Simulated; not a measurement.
Values are calculated unless marked as measured or tabulated.
Sg8+, configuration [Rn] 5f12 (the NIST ground configuration). Level of theory: non-relativistic Kohn-Sham, LDA (Slater exchange, Perdew-Wang correlation), spin-unpolarised, spherical densities, point nucleus; relativity is left out, which matters for an element this heavy (a radial shooting solver on a logarithmic mesh with Libxc functionals).

Normalised radial functions P(r) = r R(r), r in bohr:

r,6s,5f
0.0004736,0.0219,0.0000
0.000547,0.0251,0.0000
0.0006317,0.0287,0.0000
0.0007295,0.0328,0.0000
0.0008425,0.0374,0.0000
0.000973,0.0426,0.0000
0.001124,0.0484,0.0000
0.001298,0.0548,0.0000
0.001499,0.0619,0.0000
0.001731,0.0696,0.0000
0.001999,0.0780,0.0000
0.002309,0.0870,0.0000
0.002666,0.0964,0.0000
0.003079,0.1061,0.0000
0.003556,0.1157,0.0000
0.004107,0.1250,0.0000
0.004743,0.1333,0.0000
0.005477,0.1400,0.0000
0.006326,0.1443,0.0001
0.007306,0.1451,0.0001
0.008437,0.1413,0.0002
0.009744,0.1316,0.0003
0.01125,0.1147,0.0005
0.013,0.0897,0.0009
0.01501,0.0557,0.0014
0.01733,0.0129,0.0024
0.02002,-0.0373,0.0040
0.02312,-0.0921,0.0066
0.0267,-0.1467,0.0108
0.03083,-0.1941,0.0174
0.03561,-0.2255,0.0275
0.04113,-0.2315,0.0428
0.0475,-0.2037,0.0655
0.05485,-0.1375,0.0980
0.06335,-0.0356,0.1432
0.07316,0.0889,0.2035
0.08449,0.2121,0.2802
0.09758,0.3011,0.3724
0.1127,0.3220,0.4749
0.1301,0.2517,0.5773
0.1503,0.0916,0.6630
0.1736,-0.1235,0.7103
0.2005,-0.3272,0.6950
0.2315,-0.4396,0.5964
0.2674,-0.3983,0.4038
0.3088,-0.1909,0.1232
0.3566,0.1265,-0.2195
0.4118,0.4404,-0.5799
0.4756,0.6201,-0.9035
0.5493,0.5742,-1.1391
0.6344,0.2941,-1.2538
0.7326,-0.1406,-1.2420
0.8461,-0.5972,-1.1239
0.9771,-0.9458,-0.9356
1.128,-1.1056,-0.7177
1.303,-1.0658,-0.5060
1.505,-0.8768,-0.3256
1.738,-0.6211,-0.1891
2.007,-0.3773,-0.0976
2.318,-0.1943,-0.0439
2.677,-0.0834,-0.0169
3.092,-0.0292,-0.0054
3.571,-0.0081,-0.0014
4.124,-0.0017,-0.0003

6s: eigenvalue -160.45 eV, 5 radial nodes at r = 0.0180, 0.0661, 0.160, 0.338, 0.701 bohr, <r> = 1.24 bohr, 90 % of the charge inside 1.74 bohr. 5f: eigenvalue -159.36 eV, 1 radial node at r = 0.326 bohr, <r> = 0.780 bohr, 90 % of the charge inside 1.18 bohr.

Time and hardware: the calculation behind this took 0.12 s on one thread (processor not recorded).
